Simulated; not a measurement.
Consider the formal exchange of groups at a B–C bond: `CCB(C)O` + `I[SiH]1CO1` → `CB(O)[SiH]1CO1` + `CCI`.

Computed with an electronic-structure code on PBE0-D4/def2-TZVP structures; ΔE is electronic, products minus reactants. CCSD(T)/CBS adds triple-zeta CCSD(T) − MP2 to the extrapolated MP2 energy (def2 sets, frozen cores). Functionals use def2-TZVPP. def2 core potentials past Kr. For I outer-core shells are correlated without core-valence functions, which leaves a few kJ/mol of doubt a bond. Each species was taken in one conformer, which may not be the lowest.

```csv
species,B97M-V energy (Eh)
`CCB(C)O`,-219.96310
`I[SiH]1CO1`,-702.30359
`CB(O)[SiH]1CO1`,-545.26311
`CCI`,-376.94872
```

Q: Work out ΔE.

A: ΔE = (-545.26311) + (-376.94872) − (-219.96310) − (-702.30359) = 0.05486 Eh = +144.0 kJ/mol. CCSD(T)/CBS gives +144.7 kJ/mol.

Largest T1 diagnostic among the species: 0.015.

From PBE to PBE0 (25 % exact exchange), in def2-TZVPP and without D4, ΔE moves by +10.6 kJ/mol. Leaving LDA and LC-ωPBE aside and taking each functional with its dispersion term where it has one, the values, not all of them listed here, spread over 23.3 kJ/mol, from BLYP-D4 to r2SCAN0-D4. LDA lies +9.0 kJ/mol from PBE without D4. In def2-TZVPP, CCSD(T) changes the Hartree–Fock value by −14.1 kJ/mol (the triples alone add −3.2 kJ/mol) and MP2 changes it by −5.4 kJ/mol.

Wall-clock times of runs on species here (7 to 14 atoms): BLYP-D4/def2-TZVPP single point (4 runs), 1.1 to 3.2 s each; LC-wPBE/def2-TZVPP single point (3 runs), 1.4 to 4 s each; PBE0-D4/def2-TZVP relaxation (4 runs), 8.5 to 78 s each; CCSD(T)/def2-TZVPP single point (4 runs), 41 s to 19 min each. They ran on 2 to 4 threads of AMD EPYC 7B13 or Arm Neoverse V2. The hosts were shared with other jobs. The program was a development build.
